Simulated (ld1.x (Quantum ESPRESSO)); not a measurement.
**Scattering properties, ultrasoft potential for neodymium (Nd)**

| Item | Value |
| --- | --- |
| Element | neodymium (Nd) |
| Generator | ld1.x (Quantum ESPRESSO) 7.5 |
| Type | ultrasoft |
| Functional | PBE |
| Relativity | scalar-relativistic |
| Frozen core | [Kr] 4d10 |
| Valence charge | 14 |
| Reference configuration | 4f4 5s2 5p6 5d0 6s2 6p0 |
| Partial waves | 5s (bound): rcut 2.20, rcutus 2.35 bohr; 6s (bound): rcut 2.20, rcutus 2.35 bohr; 5p (bound): rcut 3.00, rcutus 3.40 bohr; 6p (bound, empty): rcut 3.00, rcutus 3.40 bohr; 5d (bound, empty): rcut 2.85, rcutus 3.60 bohr; 5d channel at 0.95 Ry: rcut 2.85, rcutus 3.60 bohr; 4f (bound): rcut 1.15, rcutus 1.60 bohr; 4f channel at 0.2 Ry: rcut 1.15, rcutus 1.60 bohr |
| Local potential | all-electron potential smoothed inside 3.40 bohr (lloc = -2) |
| Core correction | none |
| Augmentation charge | PSQ, inside the norm-conserving radii |

The phase is arctan(r·u′/u) with u = r·R(r), unwrapped; energies in Ry, scanned from -5 to 5 Ry. A pole is an energy at which the radial function vanishes at the test radius. The pseudo phase is shifted by a multiple of π to meet the all-electron one at the reference energy, and phase errors are pseudo minus all-electron; the curves can meet again beyond the range given. Levels narrower than the energy grid can be missing from the lists of poles. n/a: not evaluated, since a narrow level or a reset projector energy made the automatic matching unsafe.

Q: For each channel, where are the poles, and over which energies does the pseudopotential scatter like the atom?

A:

```tsv
channel	radius (bohr)	reference energy (Ry)	poles, all-electron	poles, pseudo	unbroken range about the reference energy with phases within 0.05 rad	phase error 1 Ry above the reference energy (rad)
s	3.90	-0.26	0.80	0.81, 4.95	n/a	n/a
p	3.90	-0.09	-1.59, 1.57	-1.59, 1.55	below 2.9	-0.002
d	3.90	-0.14	0.16, 3.03	0.16, 2.99	below 4.7	-0.000
f	3.90	-0.13	-0.11, 1.98	-0.11, 2.04	below 2.7	+0.011
```

Phases in the s channel:

| E (Ry) | all-electron | pseudo |
| --- | --- | --- |
| -5.00 | 1.449 | 1.449 |
| -4.74 | 1.445 | 1.445 |
| -4.48 | 1.441 | 1.441 |
| -4.22 | 1.437 | 1.437 |
| -3.96 | 1.431 | 1.431 |
| -3.70 | 1.425 | 1.425 |
| -3.44 | 1.417 | 1.417 |
| -3.18 | 1.406 | 1.406 |
| -2.92 | -1.710 | -1.710 |
| -2.66 | -1.741 | -1.741 |
| -2.40 | -1.756 | -1.756 |
| -2.14 | -1.771 | -1.771 |
| -1.88 | -1.790 | -1.790 |
| -1.62 | -1.815 | -1.815 |
| -1.36 | -1.851 | -1.851 |
| -1.10 | -1.905 | -1.905 |
| -0.84 | -2.000 | -2.000 |
| -0.58 | -2.215 | -2.215 |
| -0.32 | -2.915 | -2.915 |
| -0.06 | -4.071 | -4.070 |
| 0.20 | -4.465 | -4.465 |
| 0.46 | -4.612 | -4.612 |
| 0.72 | -4.693 | -4.692 |
| 0.98 | -4.749 | -4.748 |
| 1.24 | -4.797 | -4.796 |
| 1.50 | -4.846 | -4.845 |
| 1.76 | -4.907 | -4.906 |
| 2.02 | -4.998 | -4.996 |
| 2.28 | -5.178 | -5.173 |
| 2.54 | -5.694 | -5.680 |
| 2.80 | -6.882 | -6.873 |
| 3.06 | -7.420 | -7.420 |
| 3.32 | -7.601 | -7.602 |
| 3.58 | -7.688 | -7.690 |
| 3.84 | -7.740 | -7.743 |
| 4.10 | -7.776 | -7.779 |
| 4.36 | -7.804 | -7.807 |
| 4.62 | -7.826 | -7.830 |
| 4.88 | -7.845 | -7.849 |

Run time: the calculation behind this took 1.4 s on one thread (processor not recorded).
